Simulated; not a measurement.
Values are calculated unless marked as measured or tabulated.
Question: Valence configurations of the astatine ion At2+. Code: a radial shooting solver on a logarithmic mesh with Libxc functionals. Model: Dirac Kohn-Sham, PBE, spin-unpolarised, spherical densities, finite nucleus; open shells are shared between the two j in proportion to 2j + 1; Fermi nuclear charge, rms radius 5.5391 fm. Order these by energy: [Xe] 4f13 5d10 6s2 6p4; [Xe] 4f14 5d10 6s1 6p4; [Hg] 6p3; [Xe] 4f14 5d9 6s2 6p4; [Xe] 4f13.5 5d10 6s2 6p3.5; [Xe] 4f13 5d9.5 6s2 6p4.5; [Xe] 4f14 5d9.5 6s2 6p3.5.

Answer: From the lowest, in eV above it: [Hg] 6p3 0.000; [Xe] 4f14 5d10 6s1 6p4 13.890; [Xe] 4f14 5d9.5 6s2 6p3.5 17.998; [Xe] 4f14 5d9 6s2 6p4 36.854; [Xe] 4f13.5 5d10 6s2 6p3.5 97.280; [Xe] 4f13 5d10 6s2 6p4 199.64; [Xe] 4f13 5d9.5 6s2 6p4.5 220.40. NIST lists [Hg] 6p3 as the ground configuration; this level of theory agrees among the configurations tried. The energies are those of spherical spin-averaged densities, not of single terms.

Time and hardware: 7 timed runs behind this needed 0.23 s of wall time each, on one thread (processor not recorded).
